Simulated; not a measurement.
Species: C4H14GeO, net charge 0, singlet state. 
Structure (B3LYP-D3(BJ)/def2-TZVP minimum search):
```
Ge
C 1 1.9658
H 2 1.0901 1 109.27
H 2 1.0907 3 108.76 1 120.92
H 2 1.0908 3 108.93 4 117.97
C 1 1.9716 2 110.28 3 179.38
H 6 1.0908 1 110.51 2 -59.89
H 6 1.0908 7 108.34 1 -121.28
H 6 1.0909 7 108.34 8 -117.34
C 1 1.9723 2 109.54 3 59.48
H 10 1.0902 1 110.74 2 -48.83
H 10 1.0909 11 107.83 1 -120.50
H 10 1.0911 11 109.06 12 -117.19
C 1 1.9731 2 109.43 3 -60.99
H 14 1.0900 1 110.19 2 52.78
H 14 1.0909 15 108.11 1 120.63
H 14 1.0910 15 109.00 16 117.44
H 11 2.3484 10 125.06 12 -171.37
O 18 0.9632 11 101.23 10 125.76
H 19 0.9630 18 105.26 11 -175.90
```
Charge 0, spin multiplicity 1.

Quantity: atomisation energy (electronic, to ground-state atoms), in kcal/mol. Valence correlation only, unless marked. Open shells are spin-unrestricted. No spin-orbit coupling. The frozen core is the preceding noble-gas configuration, with the filled d and f shells of earlier blocks. No relativistic terms. The coupled-cluster limit lacks core correlation, which all-electron functionals hold. CBS marks a two-point X^-3 extrapolation of the correlation energy; Hartree-Fock from the larger set. The bracket is a focal-point correction in the basis named.

```
level                                                                 program  atomisation energy (kcal/mol)  minus last row
-------------------------------------------------------------  --------------  -----------------------------  --------------
HF/STO-3G                                                             unnamed                         1657.7           -80.2
SVWN5/def2-TZVPD                                                      unnamed                         1949.8           211.9
BLYP-D3(BJ)/def2-TZVPD                                        unnamed + dftd3                         1720.6           -17.3
revPBE/def2-TZVPD                                                     unnamed                         1688.7           -49.2
B97M-V/def2-TZVPD                                                     unnamed                         1732.1            -5.8
PBE0/def2-SVP                                                         unnamed                         1728.9            -9.0
PBE0/def2-TZVP                                                        unnamed                         1722.1           -15.8
BHLYP-D3(BJ)/def2-TZVPD                                       unnamed + dftd3                         1696.3           -41.6
r2SCANh-D4/def2-TZVPD                                         unnamed + dftd4                         1726.9           -11.0
r2SCANh/def2-TZVPD                                                    unnamed                         1724.1           -13.8
r2SCAN0/def2-TZVPD                                                    unnamed                         1714.6           -23.3
CAM-B3LYP-D4/def2-TZVPD                                       unnamed + dftd4                         1737.6            -0.3
wB97X/def2-TZVPD                                                      unnamed                         1730.8            -7.1
B2GP-PLYP-D4/def2-TZVPD                                       unnamed + dftd4                         1708.1           -29.8
SCS-MP2/cc-pVDZ                                                       unnamed                         1613.1          -124.8
CCSD/aug-cc-pVTZ                                                      unnamed                         1687.5           -50.4
CCSD(T)/6-31G                                                         unnamed                         1501.0          -236.9
CCSD(T)/6-31G*                                                        unnamed                         1561.4          -176.5
CCSD(T)/cc-pVTZ                                                       unnamed                         1698.2           -39.7
RI-MP2/CBS(cc-pVTZ,cc-pVQZ)+[CCSD(T)-MP2]/cc-pVTZ                     unnamed                         1737.9             0.0
RI-MP2/CBS(aug-cc-pVTZ,aug-cc-pVQZ)+[CCSD(T)-MP2]/aug-cc-pVTZ         unnamed                         1737.9             0.0
```
